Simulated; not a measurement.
Species: B V. Configuration: 1s1.

Calculated with a radial shooting solver on a logarithmic mesh with Libxc functionals: Dirac Kohn-Sham, BLYP, spin-unpolarised, spherical densities, finite nucleus; Fermi nuclear charge, rms radius 2.406 fm.

Energy parts (hartree):
| part | energy |
|---|---|
| total | -12.24858 |
| kinetic | 12.24184 |
| electron-nucleus | -24.74284 |
| Hartree | 1.53965 |
| exchange-correlation | -1.28722 |

Orbitals (lengths in bohr, moments of r in powers of bohr; <r^-3> diverges for s and p1/2):
orbital  occ.  eigenvalue (hartree)  <r^-3>   <r^2>    <r^4>  small-component weight
1s1/2       1             -11.05292       -  0.1250  0.03998                3.26e-04

The highest occupied level is 1s1/2 at -300.77 eV. The density falls to 0.001 e/bohr^3 at r = 1.08 bohr. Summed over all electrons, <r^2> = 0.1250 bohr^2, which gives a Langevin (diamagnetic) susceptibility term of -0.099 x 10^-6 cm^3/mol. The electron density at the nucleus is 39.8 e/bohr^3.

Timing: the run behind this took 0.04 s of wall time on one thread (processor not recorded).
